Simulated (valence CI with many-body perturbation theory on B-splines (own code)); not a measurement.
# Valence orbitals of Ts CXIII

Computed by configuration interaction combined with many-body perturbation theory (CI+MBPT): three valence electrons over a frozen Dirac-Fock core [He], radial functions for each j: 11 s, 11 p, 9 d, 7 f, 5 g, 2 h, 1 i, with the one-electron correlation potential Σ1 (screened to all orders), the two-electron term Σ2, the three-electron term Σ3, Breit, model QED; selected single and double excitations, second order for the rest (own B-spline code, finite nucleus).

No measured spectrum was set against this ion. As an estimate, large intervals hold to a few tenths of a per cent, small ones and those within an open d or f shell to about a per cent. The start configuration was taken from a lighter ion of the sequence.

These are the spectroscopic orbitals of the CI (the correlating ones are not listed), shaped by the core and the other valence electrons. h is the expectation value of the core's Dirac-Fock operator, without the valence repulsion; Σ1 is computed up to l = 3 at one energy for each symmetry, that of its lowest orbital but kept below the first core excitation, so for empty shells it is not the orbital's own correlation shift; Breit and QED include the response of the core.

```csv
Orbital,h (hartree),Σ1 (cm⁻¹),Breit (cm⁻¹),QED (cm⁻¹),⟨r⟩ (bohr)
2s1/2,-2301.9,-3171,732167,1074987,0.03583
3s1/2,-951.01,-910,191103,295918,0.08947
4s1/2,-507.51,-362,71628,116348,0.1699
5s1/2,-313.32,-177,34569,56688,0.2768
2p1/2,-2296.4,-13782,1565205,319928,0.02714
3p1/2,-950.08,-3472,371834,64394,0.08107
4p1/2,-507.22,-1341,130383,24021,0.1616
5p1/2,-313.19,-649,62151,11481,0.2687
2p3/2,-1735.6,-2306,227639,204480,0.04056
3p3/2,-783.23,-633,72122,54665,0.1012
4p3/2,-438.7,-258,50999,22105,0.1888
5p3/2,-278.96,-129,25891,11041,0.3030
3d3/2,-782.3,-241,9075,6649,0.08396
4d3/2,-438.3,-113,5157,4319,0.1718
5d3/2,-278.76,-59.9,2276,2505,0.2862
3d5/2,-749.54,-145,2311,16822,0.08960
4d5/2,-424.26,-66.5,1347,8302,0.1787
5d5/2,-271.56,-35.2,704,4499,0.2947
4f5/2,-424.22,-14.3,47.6,-1469,0.1525
5f5/2,-271.54,-8.5,40.2,-648,0.2685
4f7/2,-417.8,-11.8,14.1,1640,0.1562
5f7/2,-268.23,-6.8,12.0,934,0.2728
5g7/2,-268.23,,0.2,-533,0.2375
5g9/2,-266.31,,0.1,425,0.2403
```

Among the shells of the start configuration 2s2 2p1, Σ1 is largest in size for 2p1/2, where it is 0.0027 % of h.

Lowest root of each symmetry, sizes in configuration state functions:

```csv
J,Parity,Roots,Reference,Variational,Second order,Change by selected CI (cm⁻¹),Change by second order (cm⁻¹)
1/2,even,16,50,9825,5397,-63572,0
3/2,even,19,70,17420,13849,-29865,0
5/2,even,14,66,19996,23593,-30243,-1
7/2,even,4,41,8981,15082,-18762,-2
9/2,even,2,23,6019,12201,-18743,-2
1/2,odd,15,48,9729,3960,-55552,0
3/2,odd,21,72,18670,15503,-33212,0
5/2,odd,12,62,18549,21221,-23659,-2
7/2,odd,5,43,9837,18465,-21821,-3
9/2,odd,1,20,4665,8450,-18296,-1
11/2,odd,1,8,4110,7094,-18294,-1
```

Timing: the run behind this took 2.1 min of wall time on one thread of Arm Neoverse V1. The host was shared, so the time is rough.
